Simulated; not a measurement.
Re II, 74 electrons, occupied as [Xe] 4f14 5d5 7s1 (not the ground configuration).

Calculated with a radial shooting solver on a logarithmic mesh with Libxc functionals: Dirac Kohn-Sham, PW91, spin-unpolarised, spherical densities, point nucleus; open shells fill j = l - 1/2 first.

Energy parts (hartree):
part                       energy
total                 -16718.8211
kinetic                18911.7925
electron-nucleus      -41799.4587
Hartree                 6503.1539
exchange-correlation    -334.3088

Orbitals (lengths in bohr, moments of r in powers of bohr):
| orbital | occ. | eigenvalue (hartree) | <r^2> | <r> |
|---|---|---|---|---|
| 1s1/2 | 2 | -2630.541 | 0.0004477 | 0.01803 |
| 2s1/2 | 2 | -456.1037 | 0.006816 | 0.07557 |
| 2p1/2 | 2 | -436.4111 | 0.004859 | 0.06246 |
| 2p3/2 | 4 | -383.4824 | 0.006057 | 0.07053 |
| 3s1/2 | 2 | -105.9094 | 0.04446 | 0.1969 |
| 3p1/2 | 2 | -97.12824 | 0.04075 | 0.1870 |
| 3p3/2 | 4 | -85.63423 | 0.04730 | 0.2019 |
| 3d3/2 | 4 | -70.90151 | 0.03659 | 0.1765 |
| 3d5/2 | 6 | -68.40699 | 0.03838 | 0.1811 |
| 4s1/2 | 2 | -22.43158 | 0.2192 | 0.4404 |
| 4p1/2 | 2 | -18.76961 | 0.2256 | 0.4450 |
| 4p3/2 | 4 | -16.08711 | 0.2604 | 0.4784 |
| 4d3/2 | 4 | -10.07963 | 0.2822 | 0.4934 |
| 4d5/2 | 6 | -9.58411 | 0.2952 | 0.5048 |
| 4f5/2 | 6 | -2.02409 | 0.4131 | 0.5763 |
| 4f7/2 | 8 | -1.93177 | 0.4265 | 0.5851 |
| 5s1/2 | 2 | -3.55047 | 1.209 | 1.037 |
| 5p1/2 | 2 | -2.44557 | 1.467 | 1.138 |
| 5p3/2 | 4 | -2.04281 | 1.742 | 1.240 |
| 5d3/2 | 4 | -0.63115 | 3.674 | 1.766 |
| 5d5/2 | 1 | -0.59569 | 3.931 | 1.826 |
| 7s1/2 | 1 | -0.19024 | 46.69 | 6.494 |

The highest occupied level is 7s1/2 at -5.177 eV. Summed over all electrons, <r^2> = 89.15 bohr^2, which gives a Langevin (diamagnetic) susceptibility term of -70.6 x 10^-6 cm^3/mol.

Run time: the calculation behind this took 0.18 s (wall time) on one thread (processor not recorded).
